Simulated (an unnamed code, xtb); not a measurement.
System: CCl, net charge 0, doublet state. SMILES: [C]Cl

Atoms: C1, Cl2. Bonds: C1-Cl2.

Optimised bond lengths (Å) and angles (degrees) at several levels: GFN1-xTB with xtb; r2SCAN/def2-TZVP with the unnamed code; B3LYP-D3(BJ)/def2-TZVP with the unnamed code; PBE0/def2-TZVP with the unnamed code; wB97X-V/def2-TZVP with the unnamed code.

```tsv
coordinate	GFN1-xTB	r2SCAN/def2-TZVP	B3LYP-D3(BJ)/def2-TZVP	PBE0/def2-TZVP	wB97X-V/def2-TZVP
C1-Cl2	1.579	1.654	1.656	1.645	1.643
```
